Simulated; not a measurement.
CH3Cl3STi (`C[S][Ti]([Cl])([Cl])[Cl]`). Total charge 0; spin multiplicity 1. Correlated methods include outer-core shells of Ti, which these sets cover unevenly. Scalar relativity is left out up to krypton.

Cartesian coordinates in Å:
```
C -0.757 0.094 1.416
S -1.187 -0.683 -0.172
Ti 0.619 -0.152 -1.374
Cl 0.777 2.024 -1.396
Cl 0.261 -1.015 -3.330
Cl 2.357 -0.991 -0.356
H 0.160 -0.336 1.817
H -0.648 1.171 1.297
H -1.582 -0.113 2.098
```

Question: Give the diagnostics of a CCSD(T)/def2-TZVPP run (frozen core). (Best estimate.)

Answer: the program gave: T1 = 0.0257, largest single amplitude 0.082, largest double 0.034, (T) share of the correlation energy 5.7 %, 15 CCSD cycles. The RHF solution is stable towards an unrestricted one. T1 lies over the customary mark of 0.02 for closed shells; compounds of d metals often pass it without a breakdown.
